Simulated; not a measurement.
Values are calculated unless marked as measured or tabulated.
U51+, configuration [Kr] 4d5. Code: a radial shooting solver on a logarithmic mesh with Libxc functionals. Model: non-relativistic Kohn-Sham, LDA (Slater exchange, Perdew-Wang correlation), spin-unpolarised, spherical densities, point nucleus; relativity is left out, which matters for an element this heavy.

Normalised radial functions P(r) = r R(r), r in bohr:

```
   r/bohr * 3d, o 4d (the largest magnitude, 2.8, reaches the edge; | marks zero, & curves that meet)
 0.000547                             &
 0.000803                             &
 0.001179                             &
 0.001731                             &
 0.002541                             &
 0.003731                             &
 0.005434                             &
 0.007978                             &
  0.01171                             &
   0.0172                             |&
  0.02525                             | o*
  0.03706                             |    o *
  0.05441                             |        o     *
  0.07989                             |           o          *
   0.1173                             |         o                *
   0.1722                          o  |                    *
   0.2508            o                |         *
   0.3682           o                 | *
   0.5406                       o     *
   0.7936                            o*
    1.165                             &
    1.711                             &
```

3d: eigenvalue -6114.8 eV, 0 radial nodes, <r> = 0.139 bohr, 90 % of the charge inside 0.212 bohr. 4d: eigenvalue -2916.0 eV, 1 radial node at r = 0.162 bohr, <r> = 0.313 bohr, 90 % of the charge inside 0.455 bohr.

Time and hardware: the calculation behind this needed 0.09 s (wall time) on one thread (processor not recorded).
